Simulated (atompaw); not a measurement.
**Building the PAW (atompaw) potential for As (Z = 33) (PBE, scalar-relativistic).**

arsenic, PAW, made with atompaw 4.2.0.5 (PBE, scalar-relativistic). Core [Ar], reference 3d10 4s2 4p3. Waves: 4s (bound): rc 2.00 bohr; 4s channel at 0.7 Ry: rc 2.00 bohr; 4p (bound): rc 2.00 bohr; 4p channel at -0.05 Ry: rc 2.00 bohr; 3d (bound): rc 1.10 bohr; 3d channel at 2.2 Ry: rc 1.10 bohr. Local part: ultrasoft scheme with l = 3 at -0.5 Ry, radius 1.40 bohr. Core correction: smooth core density matched at 1.15 bohr. Augmentation charge: sinc compensation charge, radius 1.45 bohr; PAW radius 2.00 bohr; waves and projectors: custom polynom gramschmidtortho.

**Question.** Does this generation succeed?

**Answer.** No. atompaw 4.2.0.5 stopped with "atompaw: The overlap operator has at least one negative eigenvalue!": the overlap operator built from these waves and projectors is not positive definite.

Cost: the atompaw run behind this lasted 5.5 s of wall time on one thread (processor not recorded).
